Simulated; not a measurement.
Values are calculated unless marked as measured or tabulated.
Am4+, configuration [Hg] 5f5 6p5 6f1 (not the ground configuration).

Code: a radial shooting solver on a logarithmic mesh with Libxc functionals. Model: scalar-relativistic Kohn-Sham, exchange-only PBE, spin-unpolarised, spherical densities, finite nucleus; Fermi nuclear charge, rms radius 5.9048 fm.

Energy parts (hartree):
part                   energy
total             -30355.6843
kinetic            36151.4878
electron-nucleus  -77094.1688
Hartree            11079.3882
exchange            -492.3915

Orbitals (lengths in bohr, moments of r in powers of bohr; r(90%) holds 90 % of the orbital's charge):
| orbital | occ. | eigenvalue (hartree) | r(90%) | <r> |
|---|---|---|---|---|
| 1s | 2 | -4610.287 | 0.0242 | 0.01301 |
| 2s | 2 | -874.3298 | 0.0854 | 0.05460 |
| 2p | 6 | -718.8565 | 0.0840 | 0.05131 |
| 3s | 2 | -224.4211 | 0.207 | 0.1409 |
| 3p | 6 | -181.5740 | 0.218 | 0.1459 |
| 3d | 10 | -146.0927 | 0.206 | 0.1329 |
| 4s | 2 | -59.59728 | 0.435 | 0.3041 |
| 4p | 6 | -45.61075 | 0.474 | 0.3288 |
| 4d | 10 | -32.12719 | 0.503 | 0.3405 |
| 4f | 14 | -18.06897 | 0.515 | 0.3338 |
| 5s | 2 | -14.81130 | 0.882 | 0.6258 |
| 5p | 6 | -10.40605 | 1.00 | 0.7052 |
| 5d | 10 | -5.91855 | 1.19 | 0.8190 |
| 5f | 5 | -1.81930 | 1.81 | 1.166 |
| 6s | 2 | -3.55773 | 1.89 | 1.341 |
| 6p | 5 | -2.43100 | 2.29 | 1.611 |
| 6d | 0 | -1.36077 | 3.15 | 2.177 |
| 6f | 1 | -0.64614 | 5.50 | 3.795 |
| 7s | 0 | -1.26119 | 3.98 | 2.851 |

The highest occupied level is 6f at -17.582 eV. The configuration is held as typed, so some empty levels lie below it. The electron density at the nucleus is 8.753e+06 e/bohr^3 (large components only). Summed over all electrons, <r^2> = 59.03 bohr^2, which gives a Langevin (diamagnetic) susceptibility term of -46.8 x 10^-6 cm^3/mol. The density falls to 0.001 e/bohr^3 at r = 4.44 bohr.

The calculation behind this took 0.25 s of wall time on one thread (processor not recorded).
